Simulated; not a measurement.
`CBCC` + `NCF` → `CCNCF` + `BC`  (substitution at a C–B bond)

Isolated molecules relaxed with PBE0-D4/def2-TZVP; ΔE leaves out vibrations. CCSD(T)/CBS adds triple-zeta CCSD(T) − MP2 to the extrapolated MP2 energy (def2 sets, frozen cores). This one scheme is used for every species. Functionals use def2-TZVPP. One conformer a species, not always the lowest.

(1) Is it downhill or uphill in electronic energy at CCSD(T)/CBS, and by how much? (Best estimate.)

(2) What do these levels give: LDA (SPW92), B2PLYP, PBE-QIDH, r2SCANh, BHLYP, CCSD(T)/def2-TZVPP? (Estimate.)

(3) What do rigid-rotor, harmonic-oscillator terms from PBE0-D4/def2-TZVP frequencies (298.15 K, 1 bar) make of the CCSD(T)/CBS value? (Best estimate.)

Largest T1 diagnostic among the species: 0.011.

## Answers

(1) Computed: Uphill: ΔE = +68.3 kJ/mol.

(2) Computed: LDA (SPW92) 72.6, B2PLYP 68.2, PBE-QIDH 70.7, r2SCANh 72.7, BHLYP 67.0, CCSD(T)/def2-TZVPP 66.6 kJ/mol.

(3) The program gave: ΔZPE = -2.2 kJ/mol, ΔH = +65.7 kJ/mol, ΔS = -11 J/(mol·K), ΔG = +69.0 kJ/mol.

In def2-TZVPP, CCSD(T) changes the Hartree–Fock value by +5.1 kJ/mol (the triples alone add −0.0 kJ/mol) and MP2 changes it by +7.3 kJ/mol. At CCSD(T), def2-SVP lies −10.3 kJ/mol from the extrapolated value and def2-TZVPP −1.7 kJ/mol.

Wall times of runs on species here (7 to 13 atoms): PBE0-D4/def2-TZVPP single point (4 runs), 1.1 to 3.1 s each; CCSD(T)/def2-TZVPP single point (4 runs), 7 s to 5.4 min each. They ran on 2 to 4 threads of Arm Neoverse V1 or Arm Neoverse V2 (where recorded). Some hosts were shared, so the times are rough. The program was a development build.
